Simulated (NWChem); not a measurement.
Species: C₂H₃BO₃; SMILES OB1OC=CO1

```xyz
9

O     -0.0710    -2.0464     0.0000
B     -0.0251    -0.7001     0.0000
O      1.1242     0.0738     0.0000
C      0.6743     1.3702     0.0000
C     -0.6657     1.3837     0.0000
O     -1.1481     0.1028     0.0000
H      0.8049    -2.4434     0.0000
H      1.4065     2.1740     0.0000
H     -1.3783     2.2051     0.0000
```
Atoms are numbered in this order, from 1.

Results from NWChem. Medium grid unless said otherwise, to which SCAN and Minnesota functionals are sensitive. All runs use the structure optimised with PBE0/def2-SVP.

Task: Order these by “orbital gap (eV)”, lowest first: PBE/def2-TZVP; CAM-B3LYP/def2-TZVP; B3LYP/def2-TZVP.

Result: PBE/def2-TZVP (5.16), B3LYP/def2-TZVP (6.78), CAM-B3LYP/def2-TZVP (9.47)
